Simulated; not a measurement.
Vertical ionisation energy (eV) of eight silicon and germanium compounds: PBE beside PBE0, computed with an electronic-structure code for isolated molecules in the bases named; differences from unrounded values. The eight are the first of their class met in an unordered collection, after screening for sound electronic states; none was chosen by its value. Functionals give these values as differences of separate SCF runs (ΔSCF), EOM-CCSD as a root; each molecule has one DFT geometry for both levels.

```csv
molecule,basis,PBE0
"C3H8OSi2, SMILES [Si@H]1(C=C[SiH2]1)OC",def2-SVPD,9.30
"C3H8FNSi, SMILES N[SiH2]CC(F)=C",def2-SVPD,9.06
"Ge(H)2(Cl)(vinyl) (C₂H₅ClGe), SMILES [GeH2]([CH]=C)[Cl]",def2-SVPD,10.24
"C₄H₁₀Si₂, SMILES C#CCC([SiH3])[SiH3]",def2-SVPD,9.81
"C3H12OSi2, SMILES CC[SiH2]C[SiH2]O",def2-SVPD,9.95
"C2H9NSi3, SMILES [SiH3]C#C[SiH2]N[SiH3]",def2-SVPD,9.34
"C2H6OSi2, SMILES C#C[SiH2][SiH2]O",def2-TZVPD,9.64
"CH9NSi2, SMILES C[Si@@H](N)[SiH3]",def2-SVPD,8.80
```

Problem. Estimate the PBE values and say how PBE differs from PBE0 over the set. (An estimate is asked for; the answer gives what the named calculation found.)

Solution. 
```json
[
 {"molecule": "C3H8OSi2, SMILES [Si@H]1(C=C[SiH2]1)OC", "PBE": "8.94", "difference": "-0.36"},
 {"molecule": "C3H8FNSi, SMILES N[SiH2]CC(F)=C", "PBE": "8.65", "difference": "-0.41"},
 {"molecule": "Ge(H)2(Cl)(vinyl) (C₂H₅ClGe), SMILES [GeH2]([CH]=C)[Cl]", "PBE": "9.91", "difference": "-0.33"},
 {"molecule": "C₄H₁₀Si₂, SMILES C#CCC([SiH3])[SiH3]", "PBE": "9.43", "difference": "-0.38"},
 {"molecule": "C3H12OSi2, SMILES CC[SiH2]C[SiH2]O", "PBE": "9.37", "difference": "-0.59"},
 {"molecule": "C2H9NSi3, SMILES [SiH3]C#C[SiH2]N[SiH3]", "PBE": "8.91", "difference": "-0.43"},
 {"molecule": "C2H6OSi2, SMILES C#C[SiH2][SiH2]O", "PBE": "9.31", "difference": "-0.33"},
 {"molecule": "CH9NSi2, SMILES C[Si@@H](N)[SiH3]", "PBE": "8.55", "difference": "-0.25"}
]
```
PBE lies below PBE0 in 8 and above it in 0 of the eight; the mean signed difference is -0.39 and the largest -0.59 eV.
